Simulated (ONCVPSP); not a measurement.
## Scattering properties, ONCV potential for Ac

actinium (Ac), optimised norm-conserving Vanderbilt (ONCV), made with ONCVPSP 4.0.1 (PBE, scalar-relativistic). Core [Xe] 4f14 5d10, reference 6s2 6p6 6d1 7s2. Waves: 6s+7s: rc 2.65 bohr, ncon 4, nbas 8, qcut 5.2 1/bohr, 3 projectors, debl 1.5 Ha; 6p: rc 2.80 bohr, ncon 4, nbas 8, qcut 5.7 1/bohr, 2 projectors, debl 0.9 Ha; 6d: rc 4.00 bohr, ncon 3, nbas 8, qcut 3.5 1/bohr, 1 projector; f scattering state at 0.24 Ha: rc 3.55 bohr, ncon 3, nbas 7, qcut 3.3 1/bohr, 2 projectors, debl 0.7 Ha. Local part: polynomial inside 2.35 bohr (lpopt 5, dvloc0 0 Ha). Core correction: none.

In the f channel the program set the typed energies aside and used 0.001, 0.701 Ha.

The phase is arctan(r·R′/R) of the radial function R(r), unwrapped; energies in Ha, scanned from -3 to 5 Ha. A pole is an energy at which the radial function vanishes at the test radius. The pseudo phase is shifted by a multiple of π to meet the all-electron one at the reference energy, and phase errors are pseudo minus all-electron; the curves can meet again beyond the range given. Levels narrower than the energy grid can be missing from the lists of poles. Where the grid stepped over a known ghost or core level, its pole and its step of π were put in at the level’s energy.

```tsv
channel	radius (bohr)	reference energy (Ha)	poles, all-electron	poles, pseudo	unbroken range about the reference energy with phases within 0.05 rad	phase error 1 Ha above the reference energy (rad)
s	2.68	-0.14	-1.35, 2.45	-1.35, 2.45	below 4.5	+0.000
p	2.85	-0.74	-0.48, 2.91	-0.48, 2.84	below 3.8	-0.000
d	4.06	-0.08	-2.94, 0.10, 1.59, 3.95	0.10, 1.45, 3.02	-2.9 to 0.5	-0.039
f	3.60	0.00	0.06, 1.41, 3.69	0.06, 1.46, 4.77	below 1.8	+0.002
```

Phases in the s channel:

| E (Ha) | all-electron | pseudo |
| --- | --- | --- |
| -2.98 | 1.344 | 1.344 |
| -2.76 | 1.324 | 1.324 |
| -2.54 | 1.297 | 1.297 |
| -2.32 | 1.257 | 1.257 |
| -2.10 | 1.185 | 1.185 |
| -1.88 | 0.999 | 0.999 |
| -1.66 | -0.225 | -0.225 |
| -1.44 | -1.463 | -1.463 |
| -1.22 | -1.662 | -1.662 |
| -1.00 | -1.756 | -1.756 |
| -0.78 | -1.833 | -1.833 |
| -0.56 | -1.920 | -1.920 |
| -0.34 | -2.042 | -2.042 |
| -0.12 | -2.251 | -2.251 |
| 0.10 | -2.674 | -2.674 |
| 0.32 | -3.407 | -3.407 |
| 0.54 | -3.989 | -3.989 |
| 0.76 | -4.273 | -4.273 |
| 0.98 | -4.420 | -4.420 |
| 1.20 | -4.508 | -4.508 |
| 1.42 | -4.567 | -4.567 |
| 1.64 | -4.611 | -4.611 |
| 1.86 | -4.644 | -4.644 |
| 2.08 | -4.673 | -4.673 |
| 2.30 | -4.697 | -4.697 |
| 2.52 | -4.720 | -4.720 |
| 2.74 | -4.741 | -4.741 |
| 2.96 | -4.763 | -4.763 |
| 3.18 | -4.787 | -4.786 |
| 3.40 | -4.813 | -4.812 |
| 3.62 | -4.845 | -4.843 |
| 3.84 | -4.887 | -4.883 |
| 4.06 | -4.947 | -4.939 |
| 4.28 | -5.045 | -5.027 |
| 4.50 | -5.238 | -5.192 |
| 4.72 | -5.740 | -5.585 |
| 4.94 | -6.743 | -6.492 |

Run time: the ONCVPSP run behind this needed 5.3 s of wall time on one thread (processor not recorded).
